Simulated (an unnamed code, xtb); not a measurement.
Breaking the B1–H3 bond in aminoborane (SMILES BN) (multiplicity 1 held, fragments rigid). Energies count from the point at 1.193 Å.
Geometry at that point (charge 0, multiplicity 1):
```tsv
atom	x (Å)	y (Å)	z (Å)
B	-0.7760	0.0448	-0.0030
N	0.6093	-0.0352	0.0024
H	-1.4138	-0.9629	-0.0311
H	-1.2939	1.1191	0.0205
H	1.2097	0.7728	0.0253
H	1.1130	-0.9068	-0.0162
```

| level | energy at R = 3.817 Å (eV) | cost |
|---|---|---|
| GFN2-xTB | 5.251 | - |
| R-HF/cc-pVDZ | 7.390 | - |
| U-HF/cc-pVDZ | 3.824 | - |
| R-MP2/cc-pVDZ | 6.204 | - |
| U-MP2/cc-pVDZ | 4.531 | - |
| R-SCS-MP2/cc-pVDZ | 5.985 | - |
| U-SCS-MP2/cc-pVDZ | 4.635 | - |
| R-CCSD/cc-pVDZ | 4.981 | - |
| U-CCSD/cc-pVDZ | 4.642 | - |
| R-CCSD(T)/cc-pVDZ | 4.206 | - |
| U-CCSD(T)/cc-pVDZ | 4.649 | - |
| R-CCSDT/cc-pVDZ | 4.638 | - |
| R-CCSDT(Q)/cc-pVDZ | 4.612 | - |
| CASSCF(2,2)/cc-pVDZ | 4.187 | - |
| SC-NEVPT2 on CASSCF(2,2)/cc-pVDZ | 4.486 | ×1 |
| FIC-NEVPT4(SD) on CASSCF(2,2)/cc-pVDZ | 4.604 | ×1 |
| FIC-MRCISD on CASSCF(2,2)/cc-pVDZ | 4.571 | - |
| FIC-MRCISD+Q on CASSCF(2,2)/cc-pVDZ | 4.621 | ×2 |

The rows run from 3.824 (U-HF/cc-pVDZ) to 7.390 eV (R-HF/cc-pVDZ). In cc-pVDZ the value moves U-HF 3.824, U-MP2 4.531, U-CCSD 4.642, U-CCSD(T) 4.649, a shift of 0.826 from U-HF to U-CCSD(T). At this long bond R-CCSD ends too high (4.981 eV) and R-CCSD(T) falls too low (4.206 eV), against 4.612 eV from R-CCSDT(Q) and 4.621 eV from FIC-MRCISD+Q: both are failures of these methods on a closed-shell reference, not the bond's true energy.

R- and RO- levels are restricted; in cc, def2 and unpolarised 6-31G sets they are followed outwards from rest. U- levels take the lowest unrestricted solution at each point, which mixes spins at long bonds. Active spaces are followed from a long bond inwards. Levels need not reach the same state.

Cores are frozen in the correlated methods.

Doubts at one or more of the structures used: a restricted determinant that unrestricted orbitals would lower (R-HF/cc-pVDZ, R-MP2/cc-pVDZ, R-SCS-MP2/cc-pVDZ, R-CCSD/cc-pVDZ, R-CCSD(T)/cc-pVDZ, R-CCSDT/cc-pVDZ, R-CCSDT(Q)/cc-pVDZ); a spin-contaminated determinant (U-HF/cc-pVDZ, U-MP2/cc-pVDZ, U-SCS-MP2/cc-pVDZ, U-CCSD/cc-pVDZ, U-CCSD(T)/cc-pVDZ); other coupled-cluster roots lie near (R-CCSD/cc-pVDZ, R-CCSD(T)/cc-pVDZ, R-CCSDT/cc-pVDZ, R-CCSDT(Q)/cc-pVDZ); T1 above 0.05 (R-CCSD/cc-pVDZ, R-CCSD(T)/cc-pVDZ, R-CCSDT/cc-pVDZ, R-CCSDT(Q)/cc-pVDZ).

Run with the unnamed code with Gaussian orbitals; xtb for the GFN methods.  The GFN methods have no spin term and hold the electronic entropy of 300 K.

Costs are rough ratios of core time to SC-NEVPT2 on CASSCF(2,2)/cc-pVDZ (about 1.2 s over the structures, on one shared machine); a dash marks a level with no comparable run of its own.
